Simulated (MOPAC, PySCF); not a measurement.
C$_{4}$H$_{10}$GaI, SMILES `[Ga]([CH2]C)([I])[CH2]C` (C–C–Ga–I torsion -3°, I–Ga–C–C torsion -5°), neutral singlet in the gas phase. 

Z-matrix (Å, degrees):
```
Ga
C 1 1.9885
H 2 1.1132 1 105.84
H 2 1.1135 3 105.07 1 111.36
C 2 1.5297 3 111.57 4 120.89
H 5 1.1088 2 111.74 3 -179.29
H 5 1.1088 6 106.37 2 122.22
H 5 1.1108 6 107.53 7 114.90
C 1 1.9885 2 129.44 3 52.14
H 9 1.1131 1 105.92 2 50.52
H 9 1.1136 10 105.08 1 111.31
C 9 1.5297 10 111.60 11 120.86
H 12 1.1088 9 111.73 10 -179.41
H 12 1.1089 13 106.38 9 122.23
H 12 1.1108 13 107.54 14 114.89
I 1 2.5506 2 115.29 3 -127.75
```
Charge 0, multiplicity 1.

All levels are single points at this geometry (PBE-D3(BJ)/def2-SVP); Pople sets use spherical d functions. Orbital energies aren't observables, and empty levels follow the basis.

```json
[
 {"level": "PBE-D3(BJ)/def2-TZVP in PySCF", "HOMO (eV)": "-5.91", "LUMO (eV)": "-1.90", "gap (eV)": "4.01", "dipole (D)": "2.83", "vertical IE, Delta-SCF (eV)": "–"},
 {"level": "B3LYP/6-31G* (LANL2DZ on I) in PySCF", "HOMO (eV)": "-6.68", "LUMO (eV)": "-1.27", "gap (eV)": "5.41", "dipole (D)": "3.27", "vertical IE, Delta-SCF (eV)": "8.69"},
 {"level": "B3LYP/LANL2DZ in PySCF", "HOMO (eV)": "-6.79", "LUMO (eV)": "-1.24", "gap (eV)": "5.55", "dipole (D)": "3.46", "vertical IE, Delta-SCF (eV)": "–"},
 {"level": "PBE/6-31G* (LANL2DZ on I) in PySCF", "HOMO (eV)": "-5.81", "LUMO (eV)": "-1.79", "gap (eV)": "4.03", "dipole (D)": "3.19", "vertical IE, Delta-SCF (eV)": "8.39"},
 {"level": "SVWN5/6-31G* (LANL2DZ on I) in PySCF", "HOMO (eV)": "-5.91", "LUMO (eV)": "-2.02", "gap (eV)": "3.89", "dipole (D)": "3.13", "vertical IE, Delta-SCF (eV)": "8.51"},
 {"level": "AM1 in MOPAC", "HOMO (eV)": "-9.81", "LUMO (eV)": "-1.88", "gap (eV)": "7.94", "dipole (D)": "2.42", "vertical IE, Delta-SCF (eV)": "–"},
 {"level": "PM3 in MOPAC", "HOMO (eV)": "-9.33", "LUMO (eV)": "-2.32", "gap (eV)": "7.02", "dipole (D)": "4.32", "vertical IE, Delta-SCF (eV)": "–"},
 {"level": "PM6 in MOPAC", "HOMO (eV)": "-9.45", "LUMO (eV)": "-0.41", "gap (eV)": "9.03", "dipole (D)": "2.96", "vertical IE, Delta-SCF (eV)": "–"},
 {"level": "PM7 in MOPAC", "HOMO (eV)": "-9.05", "LUMO (eV)": "0.12", "gap (eV)": "9.18", "dipole (D)": "4.44", "vertical IE, Delta-SCF (eV)": "–"}
]
```
